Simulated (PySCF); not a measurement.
Two-component Hartree-Fock for Fr⁵⁸⁺ (francium, charge +58)

Start: [Ar] 3d10 4s1; 4s1/2 filled at m_j = +1/2. Calculated with PySCF 2.14 in an even-tempered Gaussian basis (16 s from 9.9 bohr⁻², ratio 2.8; 13 p from 13 bohr⁻², ratio 2.8; 8 d from 23 bohr⁻², ratio 2.8; 4 f from 50 bohr⁻², ratio 3): generalised Hartree-Fock with the X2C-1e Hamiltonian and a Gaussian nucleus; one run each with spin-orbit coupling (SO) switched off, then screened by Boettger's factors.

| spinor shell | electrons | ε, spin-free (eV) | ε, screened SO (eV) | weight of nominal j (screened SO) | rms radius, screened SO (bohr) |
| --- | --- | --- | --- | --- | --- |
| 1s1/2 | 2 | -105238.6 | -105186.8 | 1.000 | 0.0166 |
| 2s1/2 | 2 | -22200.2 | -22184.7 | 1.000 | 0.0670 |
| 2p1/2 | 2 | -19334.5 | -21472.4 | 1.000 | 0.0564 |
| 2p3/2 | 4 | -19334.5 | -18544.4 | 1.000 | 0.0653 |
| 3s1/2 | 2 | -7926.5 | -7922.2 | 1.000 | 0.169 |
| 3p1/2 | 2 | -7100.5 | -7612.1 | 1.000 | 0.160 |
| 3p3/2 | 4 | -7100.5 | -6907.4 | 1.000 | 0.176 |
| 3d3/2 | 4 | -6342.8 | -6431.1 | 1.000 | 0.152 |
| 3d5/2 | 6 | -6342.8 | -6282.7 | 1.000 | 0.157 |
| 4s1/2 | 1 | -3884.6 | -3883.7 | 1.000 | 0.346 |

| quantity | spin-free | screened SO |
| --- | --- | --- |
| E (hartree) | -21456.57119 | -21511.04320 |
| M_J | 1/2 | 1/2 |
| ⟨J²⟩ | 0.750 | 0.750 |
| ⟨L²⟩ | 0.000 | 0.129 |
| ⟨S²⟩ | 0.750 | 0.879 |

Each row is a mean over spinors that exchange with the open shell spreads, by up to 7.577 eV (3s1/2).

Breit and QED terms are absent; they matter most for the inner s and p1/2 levels.

Densities and radii are taken from the X2C orbitals without a picture-change correction, which distorts them close to the nucleus.

Without spin-orbit coupling the j labels of p, d and f shells carry no meaning; the spin-free column gives the mean over the occupied spinors of each nl shell.
